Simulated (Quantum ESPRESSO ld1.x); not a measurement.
Q: Coherent X-ray form factor from a spherical all-electron density. All-electron calculation, Dirac Kohn-Sham, relativistic LDA (MacDonald-Vosko exchange, VWN5 correlation), spin-unpolarised, spherical densities, point nucleus. Program: ld1.x of Quantum ESPRESSO 7.5.

sin(theta)/lambda (1/angstrom),f0 (electrons)
0.05,98.055
0.1,95.390
0.15,91.444
0.2,86.758
0.25,81.818
0.3,76.973
0.4,68.256
0.5,61.079
0.6,55.213
0.8,46.233
1,39.653
1.25,33.407
1.5,28.385
2,20.727

The species is in the configuration that NIST lists as its ground one. Which atom or ion scatters so?

A: The mendelevium ion Md2+, [Rn] 5f13. Extrapolating in s^2 from the first two rows gives f0(0) = 98.9, near the electron count 99; among species with that count, the fall with angle is slower the higher Z, and the table is that of Z = 101; from so few rows the species is fixed only to a neighbour or two.

The run behind this took 1.1 s on one thread of Intel Xeon at 2.6 GHz. The host was shared, so the time is rough.
